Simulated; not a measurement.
Cu(NCMe)(SMe) (C₃H₆CuNS). Charge 0, multiplicity 1. Geometry r2SCAN-D4/def2-SVP.

```xyz
12

C    -1.839   -0.881   -0.760
C    -2.822   -1.494   -1.627
C     3.057    1.475    1.305
Cu    0.179    0.385    1.034
N    -1.051   -0.386   -0.058
S     1.569    1.288    2.368
H    -3.797   -1.535   -1.118
H    -2.518   -2.519   -1.890
H    -2.933   -0.909   -2.554
H     3.438    0.506    0.947
H     3.845    1.942    1.916
H     2.872    2.127    0.438
```

No other spin state of charge 0 was run.

(1) Estimate the orbital energies around the gap (eV) with PBE-D4/def2-TZVP, r2SCAN-D4/def2-TZVP, PBE0-D4/def2-SVP, PBE0-D4/def2-TZVP, ωB97M-V/def2-TZVP.

## Answers

(1) 
| orbital | PBE-D4/def2-TZVP | r2SCAN-D4/def2-TZVP | PBE0-D4/def2-SVP | PBE0-D4/def2-TZVP | ωB97M-V/def2-TZVP |
| --- | --- | --- | --- | --- | --- |
| HOMO−9 | -9.35 | -9.71 | -10.64 | -10.74 | -13.09 |
| HOMO−8 | -9.25 | -9.62 | -10.57 | -10.66 | -13.02 |
| HOMO−7 | -7.88 | -8.13 | -8.88 | -9.04 | -11.26 |
| HOMO−6 | -6.25 | -6.35 | -7.67 | -7.94 | -10.45 |
| HOMO−5 | -6.23 | -6.35 | -7.51 | -7.79 | -10.30 |
| HOMO−4 | -5.86 | -5.94 | -7.41 | -7.76 | -10.29 |
| HOMO−3 | -5.81 | -5.92 | -7.41 | -7.74 | -10.19 |
| HOMO−2 | -5.81 | -5.92 | -7.09 | -7.33 | -9.70 |
| HOMO−1 | -4.96 | -5.05 | -5.64 | -5.88 | -8.00 |
| HOMO | -4.00 | -4.14 | -4.66 | -4.93 | -7.02 |
| LUMO | -1.83 | -1.64 | -0.77 | -0.94 | 1.10 |
| LUMO+1 | -1.73 | -1.55 | -0.72 | -0.86 | 1.15 |
| LUMO+2 | -0.74 | -0.10 | 0.35 | -0.09 | 1.23 |
| LUMO+3 | 0.19 | 0.80 | 1.37 | 0.99 | 2.18 |
| LUMO+4 | 0.66 | 1.10 | 2.32 | 1.68 | 3.39 |
| LUMO+5 | 1.49 | 2.35 | 2.78 | 2.26 | 3.69 |

Wall times with 12 atoms in the input: PBE0-D4/def2-SVP single point, 2.3 s; PBE-D4/def2-TZVP single point, 3.7 s; PBE0-D4/def2-TZVP single point, 6 s; r2SCAN-D4/def2-TZVP single point, 7 s; wB97M-V/def2-TZVP single point, 14 s. They ran on 4 threads of Arm Neoverse V1. Launch command: `dft run in.yaml --threads 4 --pin off --events-out ev --progress --plain --max-ram 4787MiB`. The times give a sense of scale, and aren't a controlled comparison. The hosts were shared, so the times are rough. The program was a development build.
